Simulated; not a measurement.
Reactions of C₂H₃BrClF (`FC(Cl)CBr`).

Gas-phase electronic energies from the program, PBE0-D4/def2-TZVP geometries. CBS: MP2 limit from def2 TZ/QZ plus the TZ coupled-cluster correction, frozen cores. This one scheme is used for every species, atoms too. For atomizations the MP2-based limit and the directly extrapolated one differ by several kJ/mol either way, and by 10 to 25 for some Ge, Se and Sn compounds, so smaller differences from it don't rank the levels. DFT in def2-TZVPP. B3LYP here is the variant with VWN-RPA as its local correlation; programs differ in this. No spin–orbit coupling; open shells (•) take unrestricted orbitals. Spin–orbit coupling would lower the free atoms: a little for C, Cl, F; clearly for Br. def2 core potentials past Kr. Bonds to Br, I are less sure, by a few kJ/mol each and by 10 to 20 or more in all where they break to atoms, as the def2 sets lack core-valence functions. Scalar relativity is left out up to krypton. One conformer a species, not always the lowest.

| reaction | MP2/CBS(def2) (kJ/mol) | PBE0-D4 (kJ/mol) | B3LYP-D4 (kJ/mol) | r2SCAN-D4 (kJ/mol) |
| --- | --- | --- | --- | --- |
| `FC(Cl)CBr` + H–F → `FCBr` + `FCCl` | 85 | 61 | 54 | 57 |
| `FC(Cl)CBr` + SiH₄ → `FC([SiH3])CBr` + HCl | -28 | -26 | -27 | -24 |
| `FC(Cl)CBr` → `FC(Cl)Br` + `[CH2]` (triplet) | 476 | 457 | 452 | 436 |
| `FC(Cl)CBr` + H–F → `FC(F)CBr` + HCl | 8 | -8 | -11 | -13 |
| `FC(Cl)CBr` + `O[SiH3]` → `FC(Cl)O[SiH3]` + `CBr` | 25 | 11 | 7 | 8 |
| `FC(Cl)CBr` + H–F → `FCC(F)Cl` + HBr | 50 | 29 | 24 | 24 |
| `FC(Cl)CBr` → Br• + 2 C• + Cl• + F• + 3 H• | 2881 | 2821 | 2771 | 2812 |
| `FC(Cl)CBr` + HCl → `ClCBr` + `FCCl` | 55 | 51 | 48 | 53 |
| `FC(Cl)CBr` + H–F → `FC(F)Cl` + `CBr` | 42 | 19 | 16 | 12 |
| `FC(Cl)CBr` + HI → `FC(Cl)CI` + HBr | -18 | -9 | -10 | -9 |

Give the CCSD(T)/CBS values in the same order. (Estimate.)

The program gave: 74, -29, 464, -3, 19, 37, 2797, 55, 33, -14 kJ/mol.

Largest T1 diagnostic: 0.012, for `FC(Cl)O[SiH3]`.

Wall-clock times of runs on species here (2 to 11 atoms): PBE0-D4/def2-TZVPP single point (19 runs), 0.15 to 6.5 s each on 2 to 4 threads; r2SCAN-D4/def2-TZVPP single point (19 runs), 0.5 to 8.5 s each on 2 to 4 threads; CCSD(T)/def2-TZVPP single point (19 runs), 0.25 s to 3.4 min each on 2 to 4 threads, plus one NVIDIA H100 GPU for one of the runs; PBE0-D4/def2-TZVP vibrational analysis (18 runs), 1.2 s to 2.2 min each on 2 to 4 threads. They ran on various AMD EPYC, Arm Neoverse and Intel Xeon processors (where recorded). Some hosts and some GPUs were shared with other jobs. The program was a development build.
